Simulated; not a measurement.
Reaction (cleavage of the Si–B bond): `C=NB(F)[SiH3]` + `O[SiH](O)Br` → `O[SiH](Br)O[SiH3]` + `C=NBF`

Isolated molecules relaxed with PBE0-D4/def2-TZVP; ΔE leaves out vibrations. CBS: MP2 limit from def2 TZ/QZ plus the TZ coupled-cluster correction, frozen cores. DFT in def2-TZVPP. For Br outer-core shells are correlated without core-valence functions, which leaves a few kJ/mol of doubt a bond. Scalar relativity is left out up to krypton. Each species was taken in one conformer, which may not be the lowest.

`C=NB(F)[SiH3]`:

Cartesian coordinates in Å:
```
C 1.397 0.271 -1.701
N 0.323 0.287 -1.082
B -0.808 0.267 -0.316
F -1.978 0.675 -0.835
Si -0.698 -0.382 1.603
H 2.071 1.134 -1.705
H 1.716 -0.606 -2.275
H -1.599 -1.548 1.818
H -1.115 0.694 2.546
H 0.691 -0.793 1.948
```

`O[SiH](O)Br`:

Cartesian coordinates in Å:
```
O 0.485 1.177 0.954
Si 0.209 -0.240 0.216
O 0.251 -0.040 -1.402
Br -1.794 -1.070 0.735
H -0.055 1.932 0.713
H 1.228 -1.171 0.721
H -0.323 -0.589 -1.937
```

`O[SiH](Br)O[SiH3]`:

```xyz
10

O    -0.477   -2.385   -0.470
Si    0.494   -1.244    0.154
Br    2.038   -0.662   -1.343
O    -0.310    0.095    0.569
Si   -0.466    1.714    0.325
H    -0.853   -2.254   -1.343
H     1.146   -1.839    1.327
H    -0.911    1.974   -1.068
H     0.828    2.396    0.571
H    -1.489    2.206    1.277
```

`C=NBF`:

Cartesian coordinates in Å:
```
C 1.038 0.720 0.351
N 0.053 0.041 0.033
B -1.013 -0.719 -0.370
F -2.112 -0.795 0.388
H 1.135 1.770 0.054
H 1.858 0.303 0.947
H -0.959 -1.319 -1.403
```

Q: Is it downhill or uphill in electronic energy at CCSD(T)/CBS, and by how much? (Estimate.)

A: Computed: Downhill: ΔE = -121.3 kJ/mol.

Q: What do these levels give: PBE-D4, PBE0-D4, ωB97X-V, ωB97M-V, B2PLYP, HF/def2-TZVPP, SCS-MP2/def2-TZVPP, CCSD/def2-TZVPP, HF/def2-QZVPP, MP2/def2-QZVPP, SCS-MP2/def2-QZVPP, HF/CBS(def2)? (An estimate is asked.)

A: The calculation gave: PBE-D4 -93.2, PBE0-D4 -104.1, ωB97X-V -117.8, ωB97M-V -120.8, B2PLYP -122.5, HF/def2-TZVPP -147.3, SCS-MP2/def2-TZVPP -131.2, CCSD/def2-TZVPP -124.2, HF/def2-QZVPP -150.1, MP2/def2-QZVPP -128.8, SCS-MP2/def2-QZVPP -132.8, HF/CBS(def2) -150.5 kJ/mol.

Largest T1 diagnostic among the species: 0.015.

The D4 term adds −3.1 kJ/mol with B3LYP and −1.8 kJ/mol with PBE0; it sums over pairs of atoms, weighted by their polarisabilities, and B3LYP, whose exchange is more repulsive, gets the larger term. In def2-TZVPP, CCSD(T) changes the Hartree–Fock value by +27.3 kJ/mol (the triples alone add +4.2 kJ/mol) and MP2 changes it by +20.2 kJ/mol.

B3LYP here is the variant with VWN-RPA as its local correlation; programs differ in this.

Wall-clock times of runs on species here (7 to 10 atoms): PBE-D4/def2-TZVPP single point (4 runs), 1.8 to 2.6 s each; wB97X-V/def2-TZVPP single point (4 runs), 6 to 8 s each; B97M-V/def2-TZVPP single point (3 runs), 7 to 7.5 s each; MP2/def2-QZVPP single point (4 runs), 12 to 24 s each; PBE0-D4/def2-TZVP relaxation (4 runs), 28 s to 4.5 min each; PBE0-D4/def2-TZVP vibrational analysis (3 runs), 64 s to 3 min each. They ran on 2 to 4 threads of various AMD EPYC and Arm Neoverse processors (where recorded). Some hosts were shared, so the times are rough. The program was a development build.
